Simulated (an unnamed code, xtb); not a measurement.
One start, two levels: FH5O2Si2 (intended: SMILES O[SiH2][Si@H](O)F), flat 2D drawing with 0.05 A of noise.

```xyz
10

O     -0.8882    -1.4940     1.9245
Si    -0.1225    -0.5230     0.5112
Si     0.5951     0.5735    -0.7033
O     -0.9522     1.4644    -1.0308
F      1.2630     1.5522    -2.0088
H     -0.3624    -2.2728     2.4136
H      1.1129    -1.4064     0.7305
H     -1.4138     0.1484     0.4272
H      1.8661    -0.2856    -0.6542
H     -1.0980     2.2435    -1.6101
```
Charge 0, spin multiplicity 1.

With GFN2-xTB (xtb) the first stationary point (minimum) lies 288.7 kcal/mol below the start; the intended bonds are there, as the stereoisomer O[SiH2][Si@@H](O)F; point group C1.

Q: What does PBE0/def2-TZVP, restricted in the unnamed code give from the same start?

A: The same connectivity: the first stationary point (minimum) lies 245.4 kcal/mol below the start; the intended bonds are there, as the stereoisomer O[SiH2][Si@@H](O)F; point group C1.
Bond lengths (Å): O1–Si2 1.650, O1–H6 0.958, Si2–Si3 2.346, Si2–H7 1.493, Si2–H8 1.492, Si3–O4 1.635, Si3–F5 1.603, Si3–H9 1.489, O4–H10 0.959; angles (°): Si2–O1–H6 117.9, O1–Si2–Si3 108.3, O1–Si2–H7 111.6, O1–Si2–H8 111.9, Si3–Si2–H7 109.1, Si3–Si2–H8 109.3, H7–Si2–H8 106.6, Si2–Si3–O4 108.2, Si2–Si3–F5 110.4, Si2–Si3–H9 112.6, O4–Si3–F5 110.2, O4–Si3–H9 110.6, F5–Si3–H9 104.9, Si3–O4–H10 118.8. PBE0: Another start of this set ends 1.46 kcal/mol lower at this level (same bonds; that end against this one: sorted bond angles differing by up to 8°; O–Si–Si–O torsions 19° against 60°; C1). Bonds are judged by distance (1.2 times the sum of covalent radii, 1.32 for bridging hydrogen, 1.5 where pieces are held stiffly; atoms across a flat four-ring of two O, N, S or halogen bridges, and doubly bridged s-block atoms, are not joined).
